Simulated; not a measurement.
All-electron atom: Sg2+ in [Rn] 5f14 6d3 7s1. Method: Dirac Kohn-Sham, exchange-only PBE, spin-unpolarised, spherical densities, finite nucleus; open shells fill j = l - 1/2 first; Fermi nuclear charge, rms radius 5.97 fm (estimated from 0.836 A^(1/3) + 0.57 fm); computed with a radial shooting solver on a logarithmic mesh with Libxc functionals.

Spin-orbit splittings of the eigenvalues, e(l+1/2) - e(l-1/2), with zeta = 2 splitting/(2l+1) and mean radii in bohr:

[
 {"shell": "2p", "occ.": "6", "splitting (eV)": "7971", "zeta (eV)": "5314", "<r> j=l-1/2": "0.03523", "<r> j=l+1/2": "0.04757"},
 {"shell": "3p", "occ.": "6", "splitting (eV)": "1903", "zeta (eV)": "1268", "<r> j=l-1/2": "0.1093", "<r> j=l+1/2": "0.1313"},
 {"shell": "3d", "occ.": "10", "splitting (eV)": "346.9", "zeta (eV)": "138.8", "<r> j=l-1/2": "0.1122", "<r> j=l+1/2": "0.1184"},
 {"shell": "4p", "occ.": "6", "splitting (eV)": "529.8", "zeta (eV)": "353.2", "<r> j=l-1/2": "0.2488", "<r> j=l+1/2": "0.2898"},
 {"shell": "4d", "occ.": "10", "splitting (eV)": "90.30", "zeta (eV)": "36.12", "<r> j=l-1/2": "0.2820", "<r> j=l+1/2": "0.2934"},
 {"shell": "4f", "occ.": "14", "splitting (eV)": "25.91", "zeta (eV)": "7.404", "<r> j=l-1/2": "0.2738", "<r> j=l+1/2": "0.2791"},
 {"shell": "5p", "occ.": "6", "splitting (eV)": "144.5", "zeta (eV)": "96.32", "<r> j=l-1/2": "0.5180", "<r> j=l+1/2": "0.6018"},
 {"shell": "5d", "occ.": "10", "splitting (eV)": "20.99", "zeta (eV)": "8.396", "<r> j=l-1/2": "0.6470", "<r> j=l+1/2": "0.6741"},
 {"shell": "5f", "occ.": "14", "splitting (eV)": "3.699", "zeta (eV)": "1.057", "<r> j=l-1/2": "0.8530", "<r> j=l+1/2": "0.8770"},
 {"shell": "6p", "occ.": "6", "splitting (eV)": "25.11", "zeta (eV)": "16.74", "<r> j=l-1/2": "1.182", "<r> j=l+1/2": "1.439"},
 {"shell": "6d", "occ.": "3", "splitting (eV)": "1.660", "zeta (eV)": "0.6641", "<r> j=l-1/2": "2.031", "<r> j=l+1/2": "2.165"}
]

The run behind this took 0.31 s of wall time on one thread (processor not recorded).
